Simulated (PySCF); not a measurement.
C$_{3}$H$_{7}$, doublet, geometry from GFN2-xTB; PySCF with SVWN5/pcseg-1.

A correct input:

Input for PySCF:
```python
from pyscf import gto, scf, dft

mol = gto.M(
    atom='''
C     0.00859981    0.11875871    0.57248872
C    -0.00143965    1.27626184   -0.33631803
C    -0.00626636   -1.21946615   -0.19912254
H    -0.87341984    0.13932142    1.21910748
H     0.90303160    0.13749860    1.20008292
H    -0.00400951   -2.05308670    0.49917252
H     0.91665154    1.68468422   -0.71181277
H    -0.92204222    1.61701380   -0.76917593
H    -0.89542612   -1.28462620   -0.82122352
H     0.86985171   -1.29413156   -0.83843964
''',
    basis='pcseg-1',
    spin=1,
    verbose=4,
)

mf = dft.UKS(mol)
mf.xc = 'lda,vwn'
mf.kernel()
mf.analyze()
```

It converges to -117.28840 Eh.

Edit:
```diff
     spin=1,
+    unit='Bohr',
 )
```

Q: Predict the outcome of the edited job.

A: unit='Bohr' was typed over coordinates in ångström. The run ends without an error, but with the wrong result: -110.64068 Eh against -117.28840 Eh for the correct input (6.65 Eh). Signs: nuclear repulsion 144.14 Eh in place of 76.28 Eh.

Edit:
```diff
-H    -0.89542612   -1.28462620   -0.82122352
+Hh    -0.89542612   -1.28462620   -0.82122352
```

Q: What happens when this is run?

A: The element symbol of atom 9 was typed as Hh. The program stops before any SCF cycle: `RuntimeError: Unsupported atom symbol HH`.

Edit:
```diff
-H    -0.92204222    1.61701380   -0.76917593
```

Q: What happens when this is run?

A: The line of atom 8 (H) was lost. The program stops before any SCF cycle: `RuntimeError: Electron number 24 and spin 1 are not consistent`.

Edit:
```diff
     spin=1,
+    max_memory=4,
 )
```

Q: Predict the outcome of the edited job.

A: max_memory was typed in GB, but PySCF reads MB. The program accepts it and gives the same energy as the correct input, -117.28840 Eh, so here the slip does no harm.

Edit:
```diff
-H    -0.89542612   -1.28462620   -0.82122352
+H    -0,89542612   -1.28462620   -0.82122352
```

Q: What happens when this is run?

A: A coordinate of atom 9 has a decimal comma. The run doesn't converge: `SCF not converged.`.
